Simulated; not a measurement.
Program: an electronic-structure code. Geometries: PBE0-D4/def2-TZVP. ΔE: electronic, gas phase. CBS: MP2 limit from def2 TZ/QZ plus the TZ coupled-cluster correction, frozen cores. Functionals use def2-TZVPP. For Br, Se outer-core shells are correlated without core-valence functions, which leaves a few kJ/mol of doubt a bond. Scalar relativity is left out up to krypton. One conformer a species, not always the lowest.

Consider the substitution at a C–Br bond: `FCBr` + `B[SeH]` → `B[Se]CF` + HBr.

Q: Is it downhill or uphill in electronic energy at CCSD(T)/CBS, and by how much? (An estimate is asked.)

A: Computed: Downhill: ΔE = -12.1 kJ/mol.

Q: What do these levels give: revPBE-D4, r2SCANh-D4, BLYP, CAM-B3LYP, MP2/def2-SVP, CCSD(T)/def2-TZVPP? (Best estimate.)

A: The calculation gave: revPBE-D4 -10.9, r2SCANh-D4 -9.5, BLYP -5.9, CAM-B3LYP -8.2, MP2/def2-SVP -10.5, CCSD(T)/def2-TZVPP -12.1 kJ/mol.

Q: What do rigid-rotor, harmonic-oscillator terms from PBE0-D4/def2-TZVP frequencies (298.15 K, 1 bar) make of the CCSD(T)/CBS value? (An estimate is asked.)

A: the program gave: ΔZPE = -3.7 kJ/mol, ΔH = -13.4 kJ/mol, ΔS = -15 J/(mol·K), ΔG = -8.9 kJ/mol.

Largest T1 diagnostic among the species: 0.013.

In def2-TZVPP, CCSD(T) changes the Hartree–Fock value by −9.1 kJ/mol (the triples alone add −1.0 kJ/mol) and MP2 changes it by −10.2 kJ/mol. The D4 term adds −3.2 kJ/mol with B3LYP and −1.9 kJ/mol with PBE0; it sums over pairs of atoms, weighted by their polarisabilities, and B3LYP, whose exchange is more repulsive, gets the larger term. Leaving LDA and LC-ωPBE aside and taking each functional with its dispersion term where it has one, the values, not all of them listed here, spread over 1.9 kJ/mol, from revPBE-D4 to B2PLYP. LDA lies −3.8 kJ/mol from PBE without D4.

B3LYP here is the variant with VWN-RPA as its local correlation; programs differ in this.

Wall times of runs on species here (2 to 8 atoms): CCSD(T)/def2-SVP single point (4 runs), 0.45 to 8 s each; PBE0-D4/def2-TZVPP single point (4 runs), 0.5 to 4.1 s each; PBE-D4/def2-TZVPP single point (4 runs), 0.55 to 3.5 s each; LC-wPBE/def2-TZVPP single point (2 runs), 0.55 to 3.8 s each; CCSD(T)/def2-TZVPP single point (4 runs), 0.89 s to 2.5 min each; PBE0-D4/def2-TZVP vibrational analysis (4 runs), 3.5 s to 2.4 min each. They ran on 2 threads of AMD EPYC 7R13 or Arm Neoverse V1 (where recorded). Some hosts were shared, so the times are rough. The program was a development build.
